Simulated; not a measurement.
The einsteinium ion Es81+, 18 electrons, occupied as [Ne] 3s1 3p6 4f1 (not the ground configuration). All-electron calculation, Dirac Kohn-Sham, revPBE, spin-unpolarised, spherical densities, finite nucleus; open shells fill j = l - 1/2 first; Fermi nuclear charge, rms radius 5.85 fm (estimated from 0.836 A^(1/3) + 0.57 fm). Program: a radial shooting solver on a logarithmic mesh with Libxc functionals.

Normalised radial functions P(r) = r R(r) (large component), r in bohr:

r           2p3/2    3s1/2    3p3/2
0.0005693  0.0100   0.5290   0.0060
0.0007179  0.0153   0.6111   0.0092
0.0008982  0.0231   0.6985   0.0138
0.001133   0.0352   0.7966   0.0210
0.001429   0.0534   0.9002   0.0319
0.001787   0.0797   1.0021   0.0475
0.002254   0.1201   1.1035   0.0715
0.00282    0.1775   1.1890   0.1055
0.003556   0.2639   1.2516   0.1566
0.004449   0.3838   1.2704   0.2272
0.00561    0.5591   1.2246   0.3299
0.007075   0.8029   1.0864   0.4715
0.008852   1.1191   0.8403   0.6526
0.01116    1.5433   0.4502   0.8903
0.01397    2.0488  -0.0565   1.1632
0.01761    2.6530  -0.6799   1.4673
0.02204    3.2644  -1.2908   1.7321
0.02779    3.8314  -1.7783   1.8878
0.03505    4.1951  -1.9099   1.7983
0.04384    4.2169  -1.5124   1.3561
0.05529    3.8106  -0.4880   0.4639
0.06917    3.0391   0.9209  -0.7342
0.08724    2.0364   2.3480  -2.0210
0.1091     1.1328   3.1344  -2.8706
0.1376     0.4759   2.9915  -2.9685
0.1736     0.1434   2.0794  -2.2832
0.2172     0.0303   1.0581  -1.3116
0.2739     0.0036   0.3552  -0.5138
0.3426     0.0003   0.0784  -0.1361
0.4321     0.0000   0.0092  -0.0200
0.5406     0.0000   0.0006  -0.0016
0.6817     0.0000   0.0000  -0.0001

2p3/2: eigenvalue -27623 eV, 0 radial nodes, <r> = 0.0509 bohr, 90 % of the charge inside 0.0826 bohr. 3s1/2: eigenvalue -13366.4 eV, 2 radial nodes at r = 0.0137, 0.0600 bohr, <r> = 0.124 bohr, 90 % of the charge inside 0.183 bohr. 3p3/2: eigenvalue -11556.0 eV, 1 radial node at r = 0.0606 bohr, <r> = 0.132 bohr, 90 % of the charge inside 0.197 bohr.

Timing: the run behind this took 0.09 s of wall time on one thread (processor not recorded).
